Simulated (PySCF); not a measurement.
**Radial density of No(68+) (nobelium, charge +68)**

UHF, [Ar] 3d10 4s2 4p4, high-spin 3P determinant. All numbers are calculated (PySCF 2.14, the non-relativistic Hamiltonian (point nucleus), in an uncontracted even-tempered set (17 s from 11 bohr⁻², ratio 2.5; 11 p from 15 bohr⁻², ratio 2.5; 7 d from 26 bohr⁻², ratio 2.5; 4 f from 72 bohr⁻², ratio 2.7; 4 g from 110 bohr⁻², ratio 2.7)).

```json
{"r (bohr)": "0.000253", "4πr²ρ (e/bohr)": "0.5891", "4πr²(ρα − ρβ)": "0.0000"}
{"r (bohr)": "0.000426", "4πr²ρ (e/bohr)": "1.609", "4πr²(ρα − ρβ)": "0.0000"}
{"r (bohr)": "0.000716", "4πr²ρ (e/bohr)": "4.291", "4πr²(ρα − ρβ)": "0.0001"}
{"r (bohr)": "0.00120", "4πr²ρ (e/bohr)": "10.99", "4πr²(ρα − ρβ)": "0.0003"}
{"r (bohr)": "0.00203", "4πr²ρ (e/bohr)": "26.29", "4πr²(ρα − ρβ)": "0.0014"}
{"r (bohr)": "0.00341", "4πr²ρ (e/bohr)": "56.17", "4πr²(ρα − ρβ)": "0.0085"}
{"r (bohr)": "0.00573", "4πr²ρ (e/bohr)": "99.46", "4πr²(ρα − ρβ)": "0.0499"}
{"r (bohr)": "0.00965", "4πr²ρ (e/bohr)": "131.4", "4πr²(ρα − ρβ)": "0.2591"}
{"r (bohr)": "0.0162", "4πr²ρ (e/bohr)": "125.6", "4πr²(ρα − ρβ)": "0.9979"}
{"r (bohr)": "0.0273", "4πr²ρ (e/bohr)": "143.8", "4πr²(ρα − ρβ)": "2.1105"}
{"r (bohr)": "0.0459", "4πr²ρ (e/bohr)": "187.4", "4πr²(ρα − ρβ)": "0.8259"}
{"r (bohr)": "0.0772", "4πr²ρ (e/bohr)": "149.8", "4πr²(ρα − ρβ)": "1.4988"}
{"r (bohr)": "0.130", "4πr²ρ (e/bohr)": "159.4", "4πr²(ρα − ρβ)": "2.5617"}
{"r (bohr)": "0.218", "4πr²ρ (e/bohr)": "46.11", "4πr²(ρα − ρβ)": "5.4666"}
{"r (bohr)": "0.367", "4πr²ρ (e/bohr)": "17.90", "4πr²(ρα − ρβ)": "5.8578"}
{"r (bohr)": "0.618", "4πr²ρ (e/bohr)": "0.1401", "4πr²(ρα − ρβ)": "0.0292"}
```

A non-relativistic calculation at this Z misses sizeable relativistic shifts. Spin-orbit coupling is strong in this species (close to jj coupling), so the high-spin LS determinant is a model state, not a physical level.
